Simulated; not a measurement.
Reaction (ligand exchange at the Al–N bond): `[CH3][Al]([NH2])[Cl]` + `O[SiH3]` → `[CH3][Al]([Cl])[O][SiH3]` + NH₃

Computed with an electronic-structure code on PBE0-D4/def2-TZVP structures; ΔE is electronic, products minus reactants. CCSD(T)/CBS is the MP2 limit (def2-TZVPP, def2-QZVPP) plus CCSD(T) − MP2 in def2-TZVPP, frozen cores. This one scheme is used for every species. DFT in def2-TZVPP. HSE06 is defined as in plane-wave codes. Each species was taken in one conformer, which may not be the lowest.

```
             level  ΔE (kJ/mol)  difference from CCSD(T)/CBS
          HSE06-D4        -65.4                          3.8
           ωB97X-V        -67.5                          1.7
           ωB97M-V        -67.1                          2.1
            r2SCAN        -67.0                          2.2
       HF/def2-SVP        -79.7                        -10.5
     CCSD/def2-SVP        -74.9                         -5.7
     HF/def2-TZVPP        -76.0                         -6.8
SCS-MP2/def2-TZVPP        -71.0                         -1.8
    MP2/def2-QZVPP        -69.6                         -0.4
    CCSD/CBS(def2)        -70.0                         -0.8
       CCSD(T)/CBS        -69.2                            0
```

Largest T1 diagnostic among the species: 0.011.

Leaving LDA and LC-ωPBE aside and taking each functional with its dispersion term where it has one, the values, not all of them listed here, spread over 12.4 kJ/mol, from BHLYP-D4 to PBE-D4. From BLYP to BHLYP (50 % exact exchange), in def2-TZVPP and without D4, ΔE moves by −5.8 kJ/mol.

CCSD(T)/CBS has its own doubt, a few kJ/mol and more with outer-core shells, so smaller differences from it don't rank the levels.

Wall times of runs on species here (4 to 11 atoms): LC-wPBE/def2-TZVPP single point, 0.75 s on 2 threads; BHLYP-D4/def2-TZVPP single point (4 runs), 0.97 to 4 s each on 2 to 4 threads; CCSD(T)/def2-QZVPP single point, 10 s on 2 threads; PBE0-D4/def2-TZVP vibrational analysis (4 runs), 7.5 s to 3.7 min each on 2 to 4 threads. The processor was AMD EPYC 7R13 (where recorded). Some hosts were shared, so the times are rough. The program was a development build.
